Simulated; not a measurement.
`C[SiH2][SiH](O)F` → `C[SiH2]O` + `F[SiH]` at 600 K and 1 bar (silylene formation by 1,1-elimination).

Isolated molecules relaxed with PBE0-D4/def2-TZVP; ΔE leaves out vibrations. CCSD(T)/CBS is the MP2 limit (def2-TZVPP, def2-QZVPP) plus CCSD(T) − MP2 in def2-TZVPP, frozen cores. This one scheme is used for every species. One conformer a species, not always the lowest.

| species | CCSD(T)/CBS energy (Eh) | H − E (kJ/mol) | S (J/(mol·K)) |
| --- | --- | --- | --- |
| `C[SiH2][SiH](O)F` | -795.51430 | 284.1 | 490.2 |
| `C[SiH2]O` | -405.96945 | 226.1 | 370.1 |
| `F[SiH]` | -389.46371 | 45.2 | 268.7 |

H − E and S are ideal-gas, rigid-rotor, harmonic terms from PBE0-D4/def2-TZVP, for one conformer and one mirror image of each species. 1 Eh = 2625.50 kJ/mol, R = 8.31446 J/(mol·K).

By hand: ΔE, ΔH, ΔS and ΔG.

ΔE = (-405.96945) + (-389.46371) − (-795.51430) = 0.08114 Eh = 213.0 kJ/mol. Δ(H − E) = 226.1 + 45.2 − 284.1 = -12.8, so ΔH = 200.2 kJ/mol. ΔS = 370.1 + 268.7 − 490.2 = 148.6 J/(mol·K). ΔG = 200.2 − 600 × (148.6)/1000 = 111.0 kJ/mol.

By hand: the equilibrium constant, and the temperature at which ΔG would vanish if ΔH and ΔS stayed fixed.

log₁₀ K = −ΔG/(RT ln 10) = -9.7. ΔG = 0 at ΔH/ΔS = 1347 K.

The number of gas molecules changes by +1, which sets the sign of ΔS. A doubt of 5 kJ/mol in ΔE shifts log₁₀ K by 0.4 here. Other conformers and mirror images would add mixing entropy, several J/(mol·K) or more a flexible species. Modes under 60 cm⁻¹, often nearly free rotors, make the harmonic entropy too high. These are equilibria of isolated gas molecules and say nothing of rates. Largest T1 diagnostic: 0.015 (customary marks: 0.02 for closed shells, 0.045 for open ones).

Wall-clock times of runs on species here (3 to 12 atoms): PBE0-D4/def2-TZVPP single point (3 runs), 0.4 to 6 s each on 2 to 4 threads; PBE0-D4/def2-TZVP relaxation (3 runs), 3 to 51 s each on 2 to 4 threads; MP2/def2-QZVPP single point, 42 s on 4 threads; PBE0-D4/def2-TZVP vibrational analysis (3 runs), 3.7 s to 4.6 min each on 2 to 4 threads. The processor was Arm Neoverse N1 (where recorded). Some hosts were shared, and the program was a development build.
